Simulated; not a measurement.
Sg I, 106 electrons, occupied as [Rn] 5f14 6d4 7s2. Method: scalar-relativistic Kohn-Sham, PW91, spin-polarised, spherical densities, finite nucleus; open shells are filled with parallel spins first (spin-orbit coupling, left out, can overturn this in heavy ions); Fermi nuclear charge, rms radius 5.97 fm (estimated from 0.836 A^(1/3) + 0.57 fm); computed with a radial shooting solver on a logarithmic mesh with Libxc functionals.

Local quantities along the radius. ELF = 1/(1 + alpha^2) is the electron localisation function; alpha = (tau - tau_W)/tau_unif compares the Pauli kinetic energy density with that of the uniform gas (summed over spins). tau is taken from the large components.

```
   r/bohr * ELF (the largest magnitude, 1, reaches the edge; | marks zero)
0.0008901 |                                                      *
 0.001045 |                                                      *
 0.001226 |                                                      *
 0.001438 |                                                      *
 0.001675 |                                                      *
 0.001965 |                                                      *
 0.002306 |                                                      *
 0.002706 |                                                      *
 0.003176 |                                                      *
 0.003697 |                                                      *
 0.004339 |                                                     *
 0.005091 |                                                     *
 0.005975 |                                                    *
 0.006956 |                                                 *
 0.008162 |                                            *
 0.009579 |                                    *
  0.01124 |                          *
  0.01319 |                   *
  0.01536 |                 *
  0.01802 |                    *
  0.02115 |                           *
  0.02482 |                                  *
  0.02912 |                                       *
   0.0339 |                                        *
  0.03979 |                                     *
  0.04669 |                             *
  0.05479 |                    *
   0.0643 |                   *
  0.07485 |                         *
  0.08784 |                                  *
   0.1031 |                                     *
    0.121 |                                 *
    0.142 |                      *
   0.1653 |                 *
   0.1939 |                         *
   0.2276 |                                   *
   0.2671 |                                      *
   0.3134 |                               *
   0.3649 |                  *
   0.4282 |                *
   0.5025 |                            *
   0.5897 |                                  *
    0.692 |                                *
   0.8056 |                           *
   0.9453 |                        *
    1.109 |                         *
    1.302 |                           *
    1.516 |                          *
    1.779 |                      *
    2.087 |                   *
    2.449 |                    *
    2.874 |                       *
    3.346 |                        *
    3.927 |                     *
    4.608 |             *
    5.407 |     *
    6.346 | *
    7.387 *
    8.669 *
    10.17 *
```

On this mesh the ELF has minima near r = 0.015, 0.064, 0.17, 0.43, 2.1 bohr, which separate the shells, and maxima near 0.034 (0.75), 0.10 (0.70), 0.27 (0.70), 0.59 (0.64), 1.3 (0.50), 3.3 (0.46).

Self-consistent cycle (total energy in hartree, residual of the potential): 1: -40454.80022, 2e+01; 2: -40459.90843, 9e+00; 3: -40458.18279, 2e+00; 4: -40457.26274, 2e-01; 5: -40457.27755, 2e-02; 6: -40457.27894, 4e-03; 7: -40457.27992, 7e-03; 8: -40457.28008, 2e-03; 9: -40457.28008, 3e-04; 10: -40457.28008, 2e-06; 11: -40457.28008, 8e-06; 12: -40457.28008, 2e-07; 13: -40457.28008, 9e-08; 14: -40457.28008, 3e-09.

Run time: the run behind this took 0.39 s on one thread of Arm Neoverse V2. The host was shared with other jobs, which can slow a run.
